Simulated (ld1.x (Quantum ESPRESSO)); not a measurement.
## Plane-wave convergence, TM semilocal potential for lawrencium

ld1.x (Quantum ESPRESSO) 7.5 input, shortened:

```
&input
   title='Lr', zed=103., rel=1, dft='PBE', iswitch=3,
   config='[Rn] 5f14 6d1 7s2 7p0'
 /
 &inputp
   pseudotype=1, tm=.true., lloc=1,
   nlcc=.false.
 /
3
7S  1  0   2.00   0.00  2.85  2.85  0.0
6D  3  2   1.00   0.00  2.35  2.35  0.0
7P  2  1   0.00   0.00  3.80  3.80  0.0
 &test
   configts(1)='6d1 7s2 7p0'
 /
```

The pseudo-atom Hamiltonian at the reference potential is diagonalised in spherical Bessel functions j_l(qr) that vanish at 20 bohr, with q² up to the cutoff. All-electron valence levels (Ry): 7s -0.3818, 6d -0.0955, 7p -0.0818.

Q: How do the lowest levels (Ry) of each channel move with the cutoff, and are there ghosts?

A:

| cutoff (Ry) | s #1 | d #1 | d #2 | p #1 | p #2 | Σ f·Δε (mRy) |
| --- | --- | --- | --- | --- | --- | --- |
| 8 | -0.3784 | -0.0674 | 0.0535 | -0.0817 | 0.0431 | 34.8 |
| 10 | -0.3799 | -0.0830 | 0.0516 | -0.0817 | 0.0431 | 16.3 |
| 12 | -0.3811 | -0.0912 | 0.0508 | -0.0817 | 0.0431 | 5.8 |
| 18 | -0.3816 | -0.0954 | 0.0503 | -0.0817 | 0.0431 | 0.4 |
| 21 | -0.3817 | -0.0955 | 0.0503 | -0.0817 | 0.0431 | 0.3 |
| 25 | -0.3817 | -0.0955 | 0.0503 | -0.0817 | 0.0431 | 0.1 |
| 400 | -0.3818 | -0.0955 | 0.0503 | -0.0817 | 0.0431 | 0.0 |

Result: no extra level below or beside the all-electron valence levels (s, d, p tested); the semilocal form is local in each channel, so this says nothing of the separable form that plane-wave codes build from it; 10 mRy is reached at 12 Ry and 1 mRy at 18 Ry.

The calculation behind this needed 1.7 s on one thread (processor not recorded).
